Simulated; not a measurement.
Frontier orbitals of `C[N]=[Mo]([F])([Cl])([Cl])[Cl]`.

```xyz
10

C    -0.087   -1.691   -0.493
N     0.027   -0.332   -0.140
Mo    0.113    1.270    0.323
F     1.451    2.003   -0.742
Cl    1.697    1.232    1.983
Cl   -1.352    2.291   -1.118
Cl   -1.504    1.353    1.942
H    -0.850   -2.167    0.129
H    -0.370   -1.770   -1.546
H     0.875   -2.189   -0.339
```

Total charge 0; spin multiplicity 1. Correlated methods include outer-core shells of Mo, which these sets cover unevenly. Mo takes the def2 core potential. The geometry is a stationary point of PBE0-D4/def2-TZVP. Basis def2-TZVPP.

A caution on the coupled-cluster cation, which keeps the state that its UHF reference found: large T1 diagnostic of the cation; spin contamination of the cation.

```
             functional  HOMO (eV)  LUMO (eV)  gap (eV)
                    PBE      -7.21      -5.11      2.10
                 r2SCAN      -7.56      -5.19      2.37
                   PBE0      -8.54      -4.51      4.03
                  B3LYP      -8.27      -4.68      3.59
HSE06 (plane-wave form)      -8.14      -4.88      3.26
                ωB97M-V     -10.69      -2.47      8.22
                     HF     -11.64      -0.93     10.71
```

Task: What is the vertical ionisation energy at frozen-core CCSD(T)/def2-TZVPP? (An estimate is asked.)

Result: Computed: 10.59 eV (T1 of the cation 0.057).

From PBE to PBE0 the HOMO moves by −1.32 eV and the LUMO by +0.60 eV, and with ωB97M-V by −3.48 and +2.63 eV, so the gap grows from 2.11 to 8.22 eV with exact exchange. −ε(HOMO) differs from that ionisation energy by −3.38 eV with PBE and +0.10 eV with ωB97M-V.

B3LYP here is the variant with VWN-RPA as its local correlation; programs differ in this.

Wall-clock times of runs on this molecule (10 atoms): PBE0-D4/def2-TZVPP single point, 14 s; B97M-V/def2-TZVPP single point, 15 s; wB97M-V/def2-TZVPP single point, 17 s; CCSD(T)/def2-TZVPP single point, 22 s; PBE0-D4/def2-TZVP relaxation, 72 s; PBE0-D4/def2-TZVP vibrational analysis, 2.1 min. They ran on one NVIDIA H100 GPU, with 2 threads of AMD EPYC 7R13. The hosts and some GPUs were shared with other jobs. The program was a development build.
